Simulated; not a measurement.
`FC[SiH]1CC1` + `CO[SiH2]Cl` → `Cl[SiH2][SiH]1CC1` + `COCF`  (formal exchange of groups at the Si–C bond)

Computed with an electronic-structure code on PBE0-D4/def2-TZVP structures; ΔE is electronic, products minus reactants. CCSD(T)/CBS adds triple-zeta CCSD(T) − MP2 to the extrapolated MP2 energy (def2 sets, frozen cores). DFT in def2-TZVPP. Each species was taken in one conformer, which may not be the lowest.

(1) Is it downhill or uphill in electronic energy at CCSD(T)/CBS, and by how much? (Estimate.)

(2) What do these levels give: r2SCAN-D4, PBE0-D4, ωB97X-V, B2PLYP, HF/def2-TZVPP, MP2/CBS(def2)? (Best estimate.)

Largest T1 diagnostic among the species: 0.011.

Answers

(1) The program gave: Uphill: ΔE = +105.7 kJ/mol.

(2) The program gave: r2SCAN-D4 96.9, PBE0-D4 88.0, ωB97X-V 100.0, B2PLYP 108.0, HF/def2-TZVPP 117.5, MP2/CBS(def2) 113.5 kJ/mol.

In def2-TZVPP, CCSD(T) changes the Hartree–Fock value by −16.6 kJ/mol (the triples alone add −4.2 kJ/mol) and MP2 changes it by −8.8 kJ/mol. The D4 term adds −3.1 kJ/mol with B3LYP and −1.9 kJ/mol with PBE0; it sums over pairs of atoms, weighted by their polarisabilities, and B3LYP, whose exchange is more repulsive, gets the larger term.

B3LYP here is the variant with VWN-RPA as its local correlation; programs differ in this.

Wall times of runs on species here (9 to 12 atoms): PBE0-D4/def2-TZVPP single point (4 runs), 1.4 to 5.5 s each; PBE0-D4/def2-TZVP vibrational analysis (2 runs), 52 s to 2 min each. They ran on 2 to 4 threads of Arm Neoverse V1 or Intel Xeon 6975P-C (where recorded). Some hosts were shared, so the times are rough. The program was a development build.
